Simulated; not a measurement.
`FC[CH](Cl)[GeH3]` + HBr → `Cl[CH]([GeH3])Br` + `CF`  (substitution at a C–C bond)

Isolated molecules relaxed with PBE0-D4/def2-TZVP; ΔE leaves out vibrations. CBS: MP2 limit from def2 TZ/QZ plus the TZ coupled-cluster correction, frozen cores. This one scheme is used for every species. Functionals use def2-TZVPP. B3LYP here is the variant with VWN-RPA as its local correlation; programs differ in this. For Br, Ge outer-core shells are correlated without core-valence functions, which leaves a few kJ/mol of doubt a bond. Scalar relativity is left out up to krypton. One conformer a species, not always the lowest.

| level | ΔE (kJ/mol) | difference from CCSD(T)/CBS |
| --- | --- | --- |
| PBE-D4 | 35.5 | -2.4 |
| r2SCAN-D4 | 40.6 | 2.7 |
| B3LYP-D4 | 35.4 | -2.5 |
| r2SCAN | 40.1 | 2.2 |
| CCSD/def2-TZVPP | 42.1 | 4.2 |
| CCSD(T)/def2-TZVPP | 40.4 | 2.5 |
| MP2/def2-QZVPP | 34.1 | -3.8 |
| SCS-MP2/def2-QZVPP | 33.2 | -4.7 |
| MP2/CBS(def2) | 33.2 | -4.7 |
| CCSD/CBS(def2) | 39.6 | 1.7 |
| CCSD(T)/CBS | 37.9 | 0 |

Largest T1 diagnostic among the species: 0.011.

From PBE to PBE0 (25 % exact exchange), in def2-TZVPP and without D4, ΔE moves by +4.6 kJ/mol.

CCSD(T)/CBS has its own doubt, a few kJ/mol and more with outer-core shells, so smaller differences from it don't rank the levels.

Wall-clock times of runs on species here (2 to 11 atoms): PBE-D4/def2-TZVPP single point (4 runs), 0.55 to 4.8 s each on 2 to 4 threads; MP2/def2-QZVPP single point (2 runs), 6 to 24 s each on 2 to 4 threads, plus one NVIDIA H100 GPU for one of the runs. The processor was AMD EPYC 7R13 (where recorded). Some hosts and some GPUs were shared with other jobs. The program was a development build.
